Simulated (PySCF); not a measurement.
# A single-point calculation

Sm(OCH3)2 (singlet in the valence; each metal's 4f electrons, 6 of them, lie in its core potential, out of spins and levels). PySCF 2.14.0, RKS PBE0, Sm lcecp-0-SVP with ECP52, O def2-SVP, C def2-SVP, H def2-SVP; non-relativistic Hamiltonian with scalar-relativistic core potentials where named; density fitting; no spin-orbit coupling. Purpose: finer grid at the relaxed geometry.

```python
mol = gto.M(atom='''
Sm     0.00000    -0.00000    -0.63910
O      1.95321    -0.00000     0.33956
C      3.06035     0.00000     1.14999
H      4.01456     0.00000     0.57660
H      3.10949     0.88732     1.81979
H      3.10949    -0.88732     1.81979
O     -1.95321    -0.00000     0.33956
C     -3.06035     0.00000     1.14999
H     -4.01456     0.00000     0.57660
H     -3.10949    -0.88732     1.81979
H     -3.10949     0.88732     1.81979''',
    basis={'Sm': 'lcecp-0-SVP', 'O': 'def2-SVP', 'C': 'def2-SVP', 'H': 'def2-SVP'},
    ecp={'Sm': 'lcecp-0-SVP'},
    charge=0, spin=0)
mf = dft.RKS(mol, xc='PBE0')
mf.grids.atom_grid = (75, 302)  # f atoms: unpruned, at least (60, 302)
mf = mf.density_fit()  # fitting sets: Sm AutoAux, O def2-universal-JKFIT, C def2-universal-JKFIT, H def2-universal-JKFIT
mf.conv_tol = 1e-09; mf.max_cycle = 55
mf.kernel(dm0)  # dm0: converged density of the relaxed state
mf.nuc_grad_method().kernel()
```

Run from Python with OMP_NUM_THREADS=2; the lines above give its settings. Where DIIS fails, smearing, a level shift and second-order steps follow.
It took 37 s on 2 threads of Intel(R) Xeon(R) Platinum 8488C (Sapphire Rapids) (shared host), with gradient, populations and further properties, from an already converged density.

The 4f levels lie in the core potential and are missing.

Question: What are the Mulliken charges and spins?

Answer: 
| atom | charge (e) | spin (e) |
| --- | --- | --- |
| Sm1 | 0.964 | 0.000 |
| O2 | -0.627 | 0.000 |
| C3 | 0.157 | 0.000 |
| H4 | -0.007 | 0.000 |
| H5 | -0.002 | 0.000 |
| H6 | -0.002 | 0.000 |
| O7 | -0.627 | 0.000 |
| C8 | 0.157 | 0.000 |
| H9 | -0.007 | 0.000 |
| H10 | -0.002 | 0.000 |
| H11 | -0.002 | 0.000 |
The spin of the 4f electrons in the core isn't counted.

Question: What forces act on the atoms (eV/Å)?

Answer: 
```
Sm   0.00  0.00  0.00
O    0.01  0.00  0.01
C    0.00  0.00 -0.01
H   -0.01  0.00  0.00
H    0.00  0.00  0.00
H    0.00  0.00  0.00
O   -0.01  0.00  0.01
C    0.00  0.00 -0.01
H    0.01  0.00  0.00
H    0.00  0.00  0.00
H    0.00  0.00  0.00
```
Forces carry noise of the integration grid, about 0.01 to 0.03 eV/Å.

An lcecp potential fixes the number of 4f electrons, so in runs with it no electron can move into or out of that shell.
